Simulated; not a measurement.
A set of 12 reactions (redistribution), with CCSD(T)/CBS values in kJ/mol:

```csv
reaction,ΔE
`[OH][GeH2][NH][SiH](O)F` + `C=C[Si@@H](O)[Si@@H](O)F` → `C=C[SiH](O)[GeH2][OH]` + `O[Si@@H](F)N[Si@@H](O)F`,-79.3
`[OH][GeH2][C]#C[SiH3]` + `O[SiH2]SS` → `[OH][GeH2][S]S` + `O[SiH2]C#C[SiH3]`,-7.4
`[NH2][AlH][SeH]` + `NP(O)O` → `OP(O)[SeH]` + `[NH2][AlH][NH2]`,40.8
`O[SiH]1[NH][Al]1[Cl]` + `C[SiH](N)[AlH2]` → `O[SiH]1[NH][AlH]1` + `C[SiH](N)[AlH][Cl]`,-9.3
`O=C1N[Si]1(O)F` + `[SiH3]CS` → `O=C1N[SiH]1F` + `O[SiH2]CS`,18.5
`CB(C)[SiH2]Cl` + `N[SiH2]C1=CS1` → `CB(C)[SiH2]N` + `Cl[SiH2]C1=CS1`,23.5
`[SH][Ge][Cl]` + `[NH]=[Ta]([NH2])([NH2])[NH2]` → `[NH2][Ge][SH]` + `[NH]=[Ta]([NH2])([NH2])[Cl]`,-49.1
`B[SiH](F)[SiH2]N` + `O[SiH](F)I` → `B[SiH](F)I` + `N[SiH2][SiH](O)F`,-4.0
`C=[C](Cl)[AlH][SiH3]` + `C[N]1[CH2][AlH]1` → `[SiH3][N]1[CH2][AlH]1` + `C=[C](Cl)[AlH][CH3]`,-127.5
`[SiH3]B1CN1` + `Cl[SiH]1CN1` → `B1CN1` + `[SiH3][C@@H]1N[Si@H]1Cl`,-5.3
`B[SiH](F)[SiH2]N` + `C[SiH2]N` → `C[SiH](F)[SiH2]N` + `B[SiH2]N`,2.0
`[NH2][GeH2][NH][GeH2][NH2]` + `C[Si@H](N)[Si@@H](N)F` → `C[SiH](N)[GeH2][NH2]` + `[NH2][GeH2][NH][SiH](N)F`,-89.0
```

Program: an electronic-structure code. Geometries: PBE0-D4/def2-TZVP. ΔE: electronic, gas phase. CCSD(T)/CBS is the MP2 limit (def2-TZVPP, def2-QZVPP) plus CCSD(T) − MP2 in def2-TZVPP, frozen cores. This one scheme is used for every species. Functionals use def2-TZVPP. B3LYP here is the variant with VWN-RPA as its local correlation; programs differ in this. def2 core potentials past Kr. For Ge, I, Se, Ta outer-core shells are correlated without core-valence functions, which leaves a few kJ/mol of doubt a bond. Scalar relativity is left out up to krypton. Each species was taken in one conformer, which may not be the lowest. Close contacts that the SMILES don't draw, and that count in the energies: I···B 2.62 Å in `B[SiH](F)I`.

(1) Give the mean, mean absolute and largest difference (level minus CCSD(T)/CBS, kJ/mol) for: PBE-D4, r2SCAN-D4, PBE0-D4, B3LYP-D4, ωB97X-V, ωB97M-V, r2SCAN, PBE0, HF/def2-TZVPP, SCS-MP2/def2-TZVPP, MP2/def2-QZVPP, HF/CBS(def2), MP2/CBS(def2), CCSD/CBS(def2). (An estimate is asked.)

The largest T1 diagnostic in the set is 0.018, for `[NH]=[Ta]([NH2])([NH2])[NH2]` (customary mark 0.02).

CCSD(T)/CBS is a level of theory with its own doubt, and the functionals carry their triple-zeta basis error, so these figures describe this set and don't rank the functionals.

## Answers

(1) The calculation gave: 
```csv
level,mean,mean absolute,largest
PBE-D4,2.4,7.8,26.4
r2SCAN-D4,-0.4,3.0,-7.9
PBE0-D4,2.2,3.8,18.3
B3LYP-D4,0.2,3.1,-10.9
ωB97X-V,2.0,2.5,6.0
ωB97M-V,-1.0,2.0,-5.3
r2SCAN,-0.3,3.1,-7.7
PBE0,2.8,4.0,19.0
HF/def2-TZVPP,4.3,6.9,40.3
SCS-MP2/def2-TZVPP,-0.3,2.9,-8.6
MP2/def2-QZVPP,-2.7,3.0,-11.7
HF/CBS(def2),3.9,6.9,41.3
MP2/CBS(def2),-3.1,3.3,-12.7
CCSD/CBS(def2),0.6,1.5,7.8
```

Wall-clock times of runs on species here (4 to 15 atoms): PBE-D4/def2-TZVPP single point (47 runs), 0.85 to 9.5 s each on 2 to 4 threads, plus one NVIDIA H100 GPU for 9 of the runs; B3LYP-D4/def2-TZVPP single point (47 runs), 1.2 to 8.5 s each on 2 to 4 threads, plus one NVIDIA H100 GPU for 9 of the runs; wB97X-V/def2-TZVPP single point (47 runs), 2.4 to 14 s each on 2 to 4 threads, plus one NVIDIA H100 GPU for 9 of the runs; MP2/def2-QZVPP single point (45 runs), 4.2 to 38 s each on 2 to 4 threads, plus one NVIDIA H100 GPU for 9 of the runs; CCSD(T)/def2-TZVPP single point (47 runs), 6 s to 7.3 min each on 2 to 4 threads, plus one NVIDIA H100 GPU for 9 of the runs; CCSD(T)/def2-QZVPP single point (2 runs), 8.6 to 8.8 min each on 2 to 4 threads. They ran on various AMD EPYC, Arm Neoverse and Intel Xeon processors (where recorded). Some hosts and some GPUs were shared, so the times are rough. The program was a development build.
